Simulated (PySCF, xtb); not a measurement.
Ga2(mu-H)2(H)4 (Ga₂H₆), SMILES [GaH3].[GaH3] (of the two monomers; the molecule is their bridged dimer), neutral, multiplicity 1.

GFN2-xTB (xtb) at its own geometry gives an orbital gap of 5.60 eV and a dipole moment of 0.11 D.

Geometry: r2SCAN-D4/def2-TZVP. The isomer is the one that the SMILES or the coordinates give; other isomers of the formula were not compared.

Question: What does r2SCAN/def2-TZVPD (PySCF) give? (The exact figures need the calculation; the answer reports its results.)

Answer: gap 6.09 eV (levels -7.77 and -1.68 eV), dipole 0.00 D.
